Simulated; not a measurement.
Consider the redistribution: `C[CH](C)[MgH]` + `CO[SiH](Cl)C#N` → `C[CH](C)[Mg][Cl]` + `CO[SiH2]C#N`.

Calculated with an electronic-structure code (gas phase, PBE0-D4/def2-TZVP geometries, no zero-point term in ΔE). CCSD(T)/CBS is the MP2 limit (def2-TZVPP, def2-QZVPP) plus CCSD(T) − MP2 in def2-TZVPP, frozen cores. Functionals use def2-TZVPP. For Mg outer-core shells are correlated without core-valence functions, which leaves a few kJ/mol of doubt a bond. Each species was taken in one conformer, which may not be the lowest.

`C[CH](C)[MgH]`:

Cartesian coordinates in Å:
```
C -0.536 0.062 -1.291
C 0.012 -0.426 0.049
C 1.308 0.307 0.389
Mg -1.417 -0.329 1.604
H -1.416 -0.501 -1.619
H -0.827 1.119 -1.255
H 0.213 -0.022 -2.092
H 0.258 -1.492 -0.066
H 2.049 0.221 -0.420
H 1.145 1.380 0.541
H 1.785 -0.076 1.297
H -2.575 -0.243 2.863
```

`CO[SiH](Cl)C#N`:

```xyz
10

C    -0.797   -1.178    0.699
O    -0.914   -0.296   -0.406
Si   -0.016    1.013   -0.679
Cl   -0.198    2.414    0.789
C     1.770    0.527   -0.680
N     2.871    0.189   -0.684
H    -1.480   -2.010    0.531
H    -1.071   -0.671    1.628
H     0.223   -1.565    0.785
H    -0.390    1.578   -1.981
```

`C[CH](C)[Mg][Cl]`:

```xyz
12

C    -0.356   -1.360    0.182
C     0.068   -0.022   -0.420
C    -0.920    1.078   -0.039
Mg    2.057    0.479    0.039
Cl    4.133    1.005    0.525
H     0.279   -2.191   -0.141
H    -0.336   -1.344    1.277
H    -1.387   -1.616   -0.104
H     0.045   -0.127   -1.514
H    -0.698    2.033   -0.523
H    -0.938    1.259    1.041
H    -1.948    0.806   -0.323
```

`CO[SiH2]C#N`:

```xyz
10

C    -1.508    0.443   -0.092
O    -0.238    0.999    0.191
Si    1.084    0.125    0.552
C     1.449   -1.039   -0.852
N     1.643   -1.764   -1.726
H    -1.872   -0.163    0.744
H    -2.203    1.267   -0.257
H    -1.474   -0.177   -0.993
H     2.221    1.051    0.692
H     0.898   -0.741    1.740
```

| level | ΔE (kJ/mol) |
| --- | --- |
| BLYP-D4 | -98.7 |
| CAM-B3LYP-D4 | -104.4 |
| BLYP | -109.9 |
| CAM-B3LYP | -109.1 |
| HF/def2-TZVPP | -120.2 |
| CCSD/def2-TZVPP | -107.5 |
| SCS-MP2/def2-QZVPP | -110.2 |
| HF/CBS(def2) | -121.5 |

(1) What does CCSD(T)/CBS give? (An estimate is asked.)

Largest T1 diagnostic among the species: 0.012.

## Answers

(1) The calculation gave: -108.6 kJ/mol. The listed levels differ from it by 9.9, 4.2, -1.3, -0.5, -11.6, 1.1, -1.6, -12.9 kJ/mol.

From BLYP to BHLYP (50 % exact exchange), in def2-TZVPP and without D4, ΔE moves by −4.4 kJ/mol. The D4 term adds +8.5 kJ/mol with B3LYP and +4.5 kJ/mol with PBE0; it sums over pairs of atoms, weighted by their polarisabilities, and B3LYP, whose exchange is more repulsive, gets the larger term.

B3LYP here is the variant with VWN-RPA as its local correlation; programs differ in this.

CCSD(T)/CBS has its own doubt, a few kJ/mol and more with outer-core shells, so smaller differences from it don't rank the levels.

Wall times of runs on species here (10 to 12 atoms): BLYP-D4/def2-TZVPP single point (4 runs), 2 to 13 s each; PBE0-D4/def2-TZVPP single point (4 runs), 2.7 to 13 s each; B3LYP-D4/def2-TZVPP single point (4 runs), 4.3 to 19 s each; MP2/def2-QZVPP single point (4 runs), 22 to 58 s each; PBE0-D4/def2-TZVP vibrational analysis (4 runs), 3 to 5.2 min each; CCSD(T)/def2-TZVPP single point (4 runs), 2.7 to 3.8 min each. They ran on 4 threads of various Arm Neoverse and Intel Xeon processors. The hosts were shared, and the program was a development build.
